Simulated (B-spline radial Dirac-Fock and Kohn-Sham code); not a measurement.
Ionisation cross sections of Ni⁺ by electron impact

System: the Ni⁺ ion in the configuration [Ar] 3d9.

Calculated with a radial atomic solver, using the relativistic binary-encounter-Bethe (RBEB) model with Dirac-Fock orbital kinetic energies; direct ionisation only. For shells bound by less than 100 eV the term U + B of the denominator is divided by n when n is 3 or more, and by 2 for n = 1, 2 in singly charged ions. Excitation-autoionisation and multiple ionisation are left out; it is a semi-empirical estimate, least reliable for totals near the maximum.

Orbital inputs (open shells are filled statistically over j, and the NIST value is set on the highest orbital of the configuration average):

| subshell | N | B (eV) | source of B | U (eV) |
| --- | --- | --- | --- | --- |
| 1s | 2 | 8409.3 | Dirac-Fock −ε | 10632.1 |
| 2s | 2 | 1053.2 | Dirac-Fock −ε | 2020.3 |
| 2p1/2 | 2 | 914.3 | Dirac-Fock −ε | 1978.6 |
| 2p3/2 | 4 | 896.5 | Dirac-Fock −ε | 1913.6 |
| 3s | 2 | 138.4 | Dirac-Fock −ε | 423.6 |
| 3p1/2 | 2 | 94.20 | Dirac-Fock −ε | 374.8 |
| 3p3/2 | 4 | 91.86 | Dirac-Fock −ε | 363.4 |
| 3d3/2 | 3.6 | 18.45 | NIST ionisation energy + computed splitting | 231.0 |
| 3d5/2 | 5.4 | 18.17 | NIST ionisation energy | 227.8 |

Inner-shell cross sections in barn (the model is not trusted for the total of d- and f-block atoms):

```
T (eV)     K     L1     L2     L3
  1000     –      –   1840   4760
  2000     –  11800  17700  37700
  3000     –  17000  23200  48700
  5000     –  19400  24900  52000
 10000  54.7  17200  21200  43900
 15000   193  14600  17700  36600
 20000   268  12600  15200  31400
 30000   328  10000  12000  24700
 50000   340   7330   8730  17900
100000   296   4810   5700  11700
200000   243   3350   3950   8090
300000   221   2850   3360   6870
 1e+06   205   2330   2730   5580
```
